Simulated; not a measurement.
All-electron atom: Lr17+ in [Hg] 5f6. All-electron calculation, Dirac Kohn-Sham, PBE, spin-unpolarised, spherical densities, finite nucleus; open shells fill j = l - 1/2 first; Fermi nuclear charge, rms radius 5.95 fm (estimated from 0.836 A^(1/3) + 0.57 fm). Program: a radial shooting solver on a logarithmic mesh with Libxc functionals.

Unscreened Slater integrals over Kohn-Sham orbitals (eV). Large and small components are both included. Empty in this configuration: 5f7/2.

integral          value
F0(5f5/2,5f5/2)  31.502
F2(5f5/2,5f5/2)  16.372
F4(5f5/2,5f5/2)  11.051
F0(5f5/2,6s1/2)  26.642
G3(5f5/2,6s1/2)  6.6654
F0(5f5/2,5d5/2)  33.427
F2(5f5/2,5d5/2)  17.291
F4(5f5/2,5d5/2)  11.684
G1(5f5/2,5d5/2)  21.463
G3(5f5/2,5d5/2)  13.631
G5(5f5/2,5d5/2)  9.8790
F0(5f5/2,5d3/2)  33.882
F2(5f5/2,5d3/2)  17.362
G1(5f5/2,5d3/2)  21.475
G3(5f5/2,5d3/2)  13.588
F0(5f5/2,5f7/2)  31.278
F2(5f5/2,5f7/2)  16.263
F4(5f5/2,5f7/2)  10.978
G2(5f5/2,5f7/2)  16.223
G4(5f5/2,5f7/2)  10.955
G6(5f5/2,5f7/2)  8.1970
F0(6s1/2,6s1/2)  24.101
F0(6s1/2,5d5/2)  27.627
G2(6s1/2,5d5/2)  5.1763
F0(6s1/2,5d3/2)  27.842
G2(6s1/2,5d3/2)  4.6221
F0(6s1/2,5f7/2)  26.528
G3(6s1/2,5f7/2)  6.8596
F0(5d5/2,5d5/2)  35.838
F2(5d5/2,5d5/2)  19.017
F4(5d5/2,5d5/2)  13.077
F0(5d5/2,5d3/2)  36.418
F2(5d5/2,5d3/2)  19.276
G2(5d5/2,5d3/2)  19.179
G4(5d5/2,5d3/2)  13.194
F0(5d5/2,5f7/2)  33.152
F2(5d5/2,5f7/2)  17.103
F4(5d5/2,5f7/2)  11.540
G1(5d5/2,5f7/2)  21.216
G3(5d5/2,5f7/2)  13.459
G5(5d5/2,5f7/2)  9.7519
F0(5d3/2,5d3/2)  37.040
F2(5d3/2,5d3/2)  19.614
F0(5d3/2,5f7/2)  33.591
F2(5d3/2,5f7/2)  17.148
G3(5d3/2,5f7/2)  13.333
G5(5d3/2,5f7/2)  9.6535
F0(5f7/2,5f7/2)  31.060
F2(5f7/2,5f7/2)  16.164
F4(5f7/2,5f7/2)  10.915
F6(5f7/2,5f7/2)  8.1671

The run behind this took 0.19 s of wall time on one thread (processor not recorded).
